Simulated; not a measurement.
All values below come from an electronic-structure code with PBE-D3(BJ)/def2-SVPD // PBE0-D3(BJ)/def2-SVP. Gas-phase values, no solvent.

Reference species: B12 (quasi-planar) (neutral, multiplicity 1).

The HOMO comes out as -6.42 eV. The dipole moment comes out as 2.01 D and the HOMO–LUMO gap is 2.16 eV.

Changed species: B20 double ring.

Task: What does the change do to the HOMO, dipole moment and HOMO–LUMO gap?

Result: the HOMO increases by 1.07 eV, to -5.35 eV; the dipole moment decreases by 2.01 D, to 0.00 D; the HOMO–LUMO gap falls by 0.85 eV, to 1.31 eV.
